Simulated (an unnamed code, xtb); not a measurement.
One start, two levels: AlBF4, start arrangement: three ligands on one centre, atom Al1.

```xyz
6

Al    -0.1426    -0.4755    -0.2042
B      0.4909     0.8673     1.2092
F     -0.4190     0.3562    -1.7535
F     -1.6622    -1.2401     0.3202
F      1.0890    -1.7392    -0.4386
F      0.6440     2.2316     0.8670
```
Charge 0, spin multiplicity 1.

With GFN2-xTB in xtb 6.7.1 the first stationary point (first-order saddle, 40i cm⁻¹; C2v, probably held by the symmetry of the start) lies 2.34 eV below the start, and one F has already moved from Al to B there; after following the imaginary mode down by a further 0.087 eV, the molecule twists, with no further change of bonds, to a structure that is planar, 5 bonds (1 Al with 3 neighbours, 1 B with 3 neighbours, 4 F with 1 neighbour), SMILES F[B](F)[Al]([F])[F]; point group C2v.

### Question
What does PBE0-D3(BJ)/def2-TZVP, restricted (unnamed code) give from the same start?

### Answer
A different structure: the first stationary point (minimum) lies 2.50 eV below the start; the network of the start is kept, and the end is three-dimensional, 5 bonds (1 Al with 4 neighbours, 1 B with 2 neighbours, 4 F with 1 neighbour); point group C3v.
Bond lengths (Å): Al1–B2 2.251, Al1–F3 1.652, Al1–F4 1.652, Al1–F5 1.652, B2–F6 1.241; angles (°): B2–Al1–F3 99.0, B2–Al1–F4 99.0, B2–Al1–F5 99.0, F3–Al1–F4 117.6, F3–Al1–F5 117.6, F4–Al1–F5 117.6, Al1–B2–F6 180.0. PBE0-D3(BJ): Another start of this set ends 0.99 eV lower at this level (F[B](F)[Al]([F])[F]; C2v). Bonds are judged by distance (1.2 times the sum of covalent radii, 1.32 for bridging hydrogen, 1.5 where pieces are held stiffly; atoms across a flat four-ring of two O, N, S or halogen bridges, and doubly bridged s-block atoms, are not joined).
